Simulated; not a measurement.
The mercury ion Hg2+, 78 electrons, occupied as [Kr] 4d10 4f14 5s2 5p5.75 5d10 6d0.25 (fractional occupations, a model configuration).

Calculated with a radial shooting solver on a logarithmic mesh with Libxc functionals: scalar-relativistic Kohn-Sham, r2SCAN, spin-polarised, spherical densities, finite nucleus; open shells are filled with parallel spins first (spin-orbit coupling, left out, can overturn this in heavy ions); meta-GGA in the generalised Kohn-Sham scheme; Fermi nuclear charge, rms radius 5.4648 fm.

Energy parts (hartree):
part                       energy
total                 -19618.4129
kinetic                22010.9814
electron-nucleus      -48802.4364
Hartree                 7543.3042
exchange-correlation    -370.2621

Orbitals (lengths in bohr, moments of r in powers of bohr; r(max) is where P^2 peaks; r(90%) holds 90 % of the orbital's charge):
| orbital | occ. | eigenvalue (hartree) | r(max) | <1/r> | <r^2> | r(90%) |
|---|---|---|---|---|---|---|
| 1s up | 1 | -3059.830 | 0.01022 | 97.53 | 0.0003810 | 0.0304 |
| 1s down | 1 | -3059.828 | 0.01022 | 97.53 | 0.0003810 | 0.0304 |
| 2s up | 1 | -544.0437 | 0.05913 | 22.90 | 0.005796 | 0.109 |
| 2s down | 1 | -544.0430 | 0.05913 | 22.90 | 0.005796 | 0.109 |
| 2p up | 3 | -469.2515 | 0.04906 | 20.28 | 0.004899 | 0.103 |
| 2p down | 3 | -469.2501 | 0.04906 | 20.28 | 0.004899 | 0.103 |
| 3s up | 1 | -130.1364 | 0.1666 | 8.501 | 0.03728 | 0.265 |
| 3s down | 1 | -130.1357 | 0.1666 | 8.501 | 0.03728 | 0.265 |
| 3p up | 3 | -108.4315 | 0.1662 | 7.729 | 0.03844 | 0.272 |
| 3p down | 3 | -108.4305 | 0.1662 | 7.729 | 0.03844 | 0.272 |
| 3d up | 5 | -85.52422 | 0.1356 | 7.258 | 0.03189 | 0.256 |
| 3d down | 5 | -85.52302 | 0.1356 | 7.258 | 0.03189 | 0.256 |
| 4s up | 1 | -29.49017 | 0.3757 | 3.640 | 0.1797 | 0.572 |
| 4s down | 1 | -29.48797 | 0.3757 | 3.640 | 0.1797 | 0.572 |
| 4p up | 3 | -22.34324 | 0.3956 | 3.286 | 0.2053 | 0.616 |
| 4p down | 3 | -22.34115 | 0.3956 | 3.286 | 0.2053 | 0.616 |
| 4d up | 5 | -13.81221 | 0.4028 | 2.947 | 0.2325 | 0.668 |
| 4d down | 5 | -13.80977 | 0.4028 | 2.947 | 0.2325 | 0.668 |
| 4f up | 7 | -4.37300 | 0.3676 | 2.533 | 0.2809 | 0.771 |
| 4f down | 7 | -4.36973 | 0.3676 | 2.534 | 0.2807 | 0.771 |
| 5s up | 1 | -5.23640 | 0.8287 | 1.497 | 0.9175 | 1.29 |
| 5s down | 1 | -5.22243 | 0.8285 | 1.497 | 0.9179 | 1.29 |
| 5p up | 3 | -3.31584 | 0.9281 | 1.277 | 1.218 | 1.50 |
| 5p down | 2.75 | -3.30315 | 0.9282 | 1.276 | 1.220 | 1.51 |
| 5d up | 5 | -1.14941 | 1.151 | 0.9249 | 2.328 | 2.15 |
| 5d down | 5 | -1.14155 | 1.153 | 0.9227 | 2.336 | 2.16 |
| 5f up | 0 | -0.17677 | 5.840 | 0.1784 | 47.07 | 9.47 |
| 6s up | 0 | -0.88907 | 2.054 | 0.5458 | 6.187 | 3.40 |
| 6s down | 0 | -0.88534 | 2.052 | 0.5493 | 6.083 | 3.37 |
| 6p up | 0 | -0.56072 | 2.645 | 0.4087 | 10.66 | 4.51 |
| 6p down | 0 | -0.54851 | 2.609 | 0.4188 | 10.13 | 4.37 |
| 6d up | 0.25 | -0.28575 | 4.459 | 0.2438 | 28.25 | 7.27 |

The highest occupied level is 6d up at -7.776 eV. The configuration is held as typed, so some empty levels lie below it. The spin density at the nucleus is 0.6201 e/bohr^3 (1s -0.8893, 2s 0.3156, 3s 0.6935, 4s 0.9732, 5s -0.4729). Spin moment in Bohr magnetons: 0.5. The density falls to 0.001 e/bohr^3 at r = 3.51 bohr. Summed over all electrons, <r^2> = 47.74 bohr^2, which gives a Langevin (diamagnetic) susceptibility term of -37.8 x 10^-6 cm^3/mol.

Timing: the calculation behind this needed 0.3 s on one thread (processor not recorded).
